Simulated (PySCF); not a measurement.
Species: C7H8FPS.
Atom-mapped SMILES: `[CH2:1]=[CH:2][C:3]1=[C:4]([CH3:5])[CH:6]=[C:7]([F:8])[P@H:9]1=[S:10]` (hydrogens: H11, H12 on C1; H13 on C2; H14, H15, H16 on C5; H17 on C6; H18 on P9)

The same species was optimised twice, with GFN2-xTB and with PBE0-D3(BJ)/def2-SVP (PySCF), and the same property calculations (PySCF, gas phase) were run on both structures.

```csv
coordinate,GFN2-xTB,PBE0-D3(BJ)/def2-SVP,change
C4–C6 (Å),1.454,1.474,+0.020
C7–F8 (Å),1.333,1.316,-0.017
C1=C2 (Å),1.330,1.343,+0.013
P9=S10 (Å),1.928,1.938,+0.010
C2–C3 (Å),1.439,1.448,+0.009
C7–P9 (Å),1.828,1.834,+0.006
C3=C4 (Å),1.360,1.366,+0.006
C4–C5 (Å),1.490,1.492,+0.002
C6=C7 (Å),1.339,1.340,+0.001
C3–P9 (Å),1.826,1.827,+0.001
C1–C2–C3 (°),122.1,125.7,+3.6
C2–C3–P9 (°),120.8,123.2,+2.4
C7–P9–S10 (°),116.8,118.5,+1.7
C2–C3–C4 (°),129.3,127.7,-1.6
C3–P9–S10 (°),120.6,122.0,+1.4
C6–C7–F8 (°),125.5,126.8,+1.3
C3–P9–C7 (°),89.7,90.8,+1.1
C4–C3–P9 (°),109.9,109.0,-0.9
C1–C2–C3–C4 (°),173,-178,+9
```

Rotational constants: A = 1106, B = 1020, C = 582.0 MHz (GFN2-xTB) against A = 1101, B = 1011, C = 561.6 MHz (PBE0-D3(BJ)/def2-SVP). Point groups within 0.08 Å: C1 and C1.

On the GFN2-xTB structure: HOMO (eV) -6.54 [PBE0/pcSseg-1]; LUMO (eV) -2.30 [PBE0/pcSseg-1]; dipole (D) 5.04 [PBE0/pcSseg-1]; GIAO shielding of C1 (ppm) 59.0 [PBE0/pcSseg-1]; GIAO shielding of C2 (ppm) 53.6 [PBE0/pcSseg-1]; GIAO shielding of C3 (ppm) 51.9 [PBE0/pcSseg-1]; GIAO shielding of C4 (ppm) 39.1 [PBE0/pcSseg-1]; GIAO shielding of C5 (ppm) 168.7 [PBE0/pcSseg-1]; GIAO shielding of C6 (ppm) 60.9 [PBE0/pcSseg-1]; GIAO shielding of C7 (ppm) 7.2 [PBE0/pcSseg-1]; GIAO shielding of F8 (ppm) 300.0 [PBE0/pcSseg-1].

What do these properties become on the PBE0-D3(BJ)/def2-SVP structure?

| property | level | on GFN2-xTB | on PBE0-D3(BJ)/def2-SVP | change |
| --- | --- | --- | --- | --- |
| HOMO (eV) | PBE0/pcSseg-1 | -6.54 | -6.57 | -0.03 |
| LUMO (eV) | PBE0/pcSseg-1 | -2.30 | -2.31 | -0.01 |
| dipole (D) | PBE0/pcSseg-1 | 5.04 | 5.15 | +0.11 |
| energy, GFN2-xTB geometry as zero (kcal/mol) | PBE0/pcSseg-1 | 0.0 | -1.7 | -1.7 |
| GIAO shielding of C1 (ppm) | PBE0/pcSseg-1 | 59.0 | 57.7 | -1.3 |
| GIAO shielding of C2 (ppm) | PBE0/pcSseg-1 | 53.6 | 50.7 | -2.9 |
| GIAO shielding of C3 (ppm) | PBE0/pcSseg-1 | 51.9 | 54.7 | +2.8 |
| GIAO shielding of C4 (ppm) | PBE0/pcSseg-1 | 39.1 | 36.7 | -2.4 |
| GIAO shielding of C5 (ppm) | PBE0/pcSseg-1 | 168.7 | 167.2 | -1.5 |
| GIAO shielding of C6 (ppm) | PBE0/pcSseg-1 | 60.9 | 61.3 | +0.4 |
| GIAO shielding of C7 (ppm) | PBE0/pcSseg-1 | 7.2 | 10.3 | +3.1 |
| GIAO shielding of F8 (ppm) | PBE0/pcSseg-1 | 300.0 | 302.2 | +2.2 |

The heavy atoms differ by 0.110 Å rms after alignment. Among bonds between heavy atoms C4–C6 changes most (+0.020 Å). Changes are differences of the printed values. Neither structure is proved a minimum here.

Shape of the structure used: `[CH2:1]=[CH:2][C:3]1=[C:4]([CH3:5])[CH:6]=[C:7]([F:8])[P@H:9]1=[S:10]`: C1–C2–C3–C4 -178°.

Wall times with 18 atoms in the input: PBE0/pcSseg-1 NMR shielding (2 runs), 50 s to 2 min each; PBE0-D3(BJ)/def2-SVP geometry optimisation, 2.5 min. They ran on one thread of Intel Xeon Platinum 8488C (where recorded). This isn't a like-for-like benchmark. Some hosts were shared, so the times are rough.
